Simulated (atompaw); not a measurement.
Cutoff test, lawrencium, PAW (atompaw)

atompaw 4.2.0.5 input, output lines left out:

```
Lr 103
LDA-PW scalarrelativistic loggrid 2001 logderivrange -7 5 301
7 7 6 5 0 0
7 1 1
6 2 0
0 0 0
c
c
c
c
c
v
v
c
c
c
c
v
v
c
c
c
v
c
v
3
3.00 2.30 2.90 2.20
n
n
y
0.3
n
y
1.55
n
custom rrkj gramschmidtortho besselshape
bessel
2.10
0.55
2.65
2.35
3.00
3.00
1.60
1.60
```

The pseudo-atom Hamiltonian at the reference potential is diagonalised in spherical Bessel functions j_l(qr) that vanish at 20 bohr, with q² up to the cutoff. All-electron valence levels (Ry): 6s -5.4389, 7s -0.5005, 6p -2.3976, 7p -0.1463, 6d -0.2360, 5f -1.0638.

How do the lowest levels (Ry) of each channel move with the cutoff, and are there ghosts?

```tsv
cutoff (Ry)	s #1	s #2	s #3	p #1	p #2	p #3	d #1	f #1	Σ f·Δε (mRy)
8	-5.3709	-0.4023	-0.0278	-2.3815	-0.1190	0.0322	-0.2301	0.0807	16478.9
18	-5.4384	-0.4071	-0.0284	-2.3974	-0.1412	0.0255	-0.2359	-0.2580	11473.7
35	-5.4389	-0.4275	-0.0312	-2.3976	-0.1462	0.0241	-0.2360	-1.0109	885.4
55	-5.4389	-0.4313	-0.0317	-2.3976	-0.1462	0.0241	-0.2360	-1.0622	160.1
80	-5.4389	-0.4388	-0.0327	-2.3976	-0.1463	0.0241	-0.2360	-1.0634	127.8
120	-5.4389	-0.4724	-0.0372	-2.3976	-0.1463	0.0241	-0.2360	-1.0637	56.9
200	-5.4389	-0.4999	-0.0409	-2.3976	-0.1463	0.0241	-0.2360	-1.0637	1.2
350	-5.4389	-0.5004	-0.0410	-2.3976	-0.1463	0.0241	-0.2360	-1.0637	0.0
400	-5.4389	-0.5004	-0.0410	-2.3976	-0.1463	0.0241	-0.2360	-1.0637	0.0
```

Result: no extra level below or beside the all-electron valence levels (s, p, d, f tested); 10 mRy is reached at 160 Ry and 1 mRy at 260 Ry.

The atompaw run behind this took 8.6 s of wall time on one thread (processor not recorded).
